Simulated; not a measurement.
Program: an electronic-structure code. Geometries: PBE0-D4/def2-TZVP. ΔE: electronic, gas phase. CBS: MP2 limit from def2 TZ/QZ plus the TZ coupled-cluster correction, frozen cores. This one scheme is used for every species. Functionals use def2-TZVPP. B3LYP here is the variant with VWN-RPA as its local correlation; programs differ in this. Each species was taken in one conformer, which may not be the lowest.

Reaction (substitution at a C–S bond): `CC(=N)SBO` + NH₃ → `CC(=N)N` + `OBS`

```json
{"level": "ωB97X-V", "ΔE (kJ/mol)": "-25.8"}
{"level": "PBE", "ΔE (kJ/mol)": "-20.6"}
{"level": "B3LYP", "ΔE (kJ/mol)": "-27.7"}
{"level": "SCS-MP2/def2-TZVPP", "ΔE (kJ/mol)": "-17.3"}
```

**Question.** What does CCSD(T)/CBS give? (An estimate is asked.)

**Answer.** The calculation gave: -14.3 kJ/mol. The listed levels differ from it by -11.5, -6.3, -13.4, -3.0 kJ/mol.

Largest T1 diagnostic among the species: 0.014.

The D4 term adds +7.3 kJ/mol with B3LYP and +4.2 kJ/mol with PBE0; it sums over pairs of atoms, weighted by their polarisabilities, and B3LYP, whose exchange is more repulsive, gets the larger term. In def2-TZVPP, CCSD(T) changes the Hartree–Fock value by +24.5 kJ/mol (the triples alone add +5.4 kJ/mol) and MP2 changes it by +28.0 kJ/mol.

CCSD(T)/CBS has its own doubt, a few kJ/mol and more with outer-core shells, so smaller differences from it don't rank the levels.

Wall times of runs on species here (4 to 12 atoms): PBE0-D4/def2-TZVPP single point (4 runs), 0.46 to 3.8 s each; CCSD(T)/def2-TZVPP single point (4 runs), 1.6 s to 5.2 min each. They ran on 2 to 4 threads of AMD EPYC 7R13 or Arm Neoverse V1 (where recorded). Some hosts were shared, and the program was a development build.
